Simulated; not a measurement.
Reactions of `CCB(S)Cl`.

Gas-phase electronic energies from the program, PBE0-D4/def2-TZVP geometries. CCSD(T)/CBS adds triple-zeta CCSD(T) − MP2 to the extrapolated MP2 energy (def2 sets, frozen cores). This one scheme is used for every species. Functionals use def2-TZVPP. def2 core potentials past Kr. For Sb outer-core shells are correlated without core-valence functions, which leaves a few kJ/mol of doubt a bond. One conformer a species, not always the lowest.

| reaction | CCSD(T)/CBS(def2) (kJ/mol) |
| --- | --- |
| `CCB(S)Cl` + `[NH2][SbH2]` → `CC[NH][SbH2]` + `SBCl` | 67 |
| `CCB(S)Cl` + H₂O → `OB(S)Cl` + ethane | -114 |
| `CCB(S)Cl` + `[CH3][Al]([OH])[OH]` → `OB(S)Cl` + `C[CH2][Al]([CH3])[OH]` | ? |
| `CCB(S)Cl` + `BNC` → `BN(C)CC` + `SBCl` | 62 |
| `CCB(S)Cl` + `CC1(O)C=C1` → `CCB(O)S` + `CC1(Cl)C=C1` | -52 |

Problem. Fill in the missing values. (Best estimate.)

Solution. The program gave: `CCB(S)Cl` + `[CH3][Al]([OH])[OH]` → `OB(S)Cl` + `C[CH2][Al]([CH3])[OH]`: +39.7 kJ/mol.

Largest T1 diagnostic: 0.013, for `[NH2][SbH2]`.

Wall-clock times of runs on species here: PBE0-D4/def2-TZVP vibrational analysis (13 runs), 0.8 s to 17 min each. They ran on 2 to 4 threads of various AMD EPYC, Arm Neoverse and Intel Xeon processors (where recorded). Some shared hosts; development build.
